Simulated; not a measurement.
Consider the substitution at a C–B bond: `BC(O)=[Se]` + H–F → `OC(F)=[Se]` + BH₃.

Calculated with an electronic-structure code (gas phase, PBE0-D4/def2-TZVP geometries, no zero-point term in ΔE). CCSD(T)/CBS is the MP2 limit (def2-TZVPP, def2-QZVPP) plus CCSD(T) − MP2 in def2-TZVPP, frozen cores. This one scheme is used for every species. DFT in def2-TZVPP. For Se outer-core shells are correlated without core-valence functions, which leaves a few kJ/mol of doubt a bond. Scalar relativity is left out up to krypton. One conformer a species, not always the lowest. Close contacts that the SMILES don't draw, and that count in the energies: Se···B 2.31 Å in `BC(O)=[Se]`.

(1) Is it downhill or uphill in electronic energy at CCSD(T)/CBS, and by how much? (Best estimate.)

(2) What do these levels give: r2SCAN-D4, ωB97X-V, BHLYP, HF/def2-SVP, HF/def2-TZVPP, SCS-MP2/def2-QZVPP? (Best estimate.)

(3) What do rigid-rotor, harmonic-oscillator terms from PBE0-D4/def2-TZVP frequencies (298.15 K, 1 bar) make of the CCSD(T)/CBS value? (An estimate is asked.)

Largest T1 diagnostic among the species: 0.019.

Answers

(1) Computed: Uphill: ΔE = +0.94 eV.

(2) Computed: r2SCAN-D4 0.87, ωB97X-V 0.67, BHLYP 0.63, HF/def2-SVP 0.21, HF/def2-TZVPP 0.28, SCS-MP2/def2-QZVPP 0.84 eV.

(3) The calculation gave: ΔZPE = -0.04 eV, ΔH = +0.89 eV, ΔS = 5 J/(mol·K), ΔG = +0.88 eV.

At CCSD(T), def2-SVP lies −0.25 eV from the extrapolated value and def2-TZVPP −0.06 eV. Leaving LDA and LC-ωPBE aside and taking each functional with its dispersion term where it has one, the values, not all of them listed here, spread over 0.36 eV, from ωB97X-V to PBE-D4. LDA lies +0.13 eV from PBE without D4. From BLYP to BHLYP (50 % exact exchange), in def2-TZVPP and without D4, ΔE moves by −0.15 eV.

Wall-clock times of runs on species here (2 to 7 atoms): PBE-D4/def2-TZVPP single point (4 runs), 0.2 to 3 s each; CCSD(T)/def2-SVP single point (4 runs), 0.15 to 5.5 s each; CCSD(T)/def2-QZVPP single point (2 runs), 0.75 to 4.6 s each; wB97X-V/def2-TZVPP single point (4 runs), 0.4 to 9 s each; MP2/def2-QZVPP single point (2 runs), 14 to 21 s each; PBE0-D4/def2-TZVP vibrational analysis (4 runs), 1.2 s to 1.9 min each. They ran on 2 threads of Arm Neoverse V1 (where recorded). Some hosts were shared with other jobs. The program was a development build.
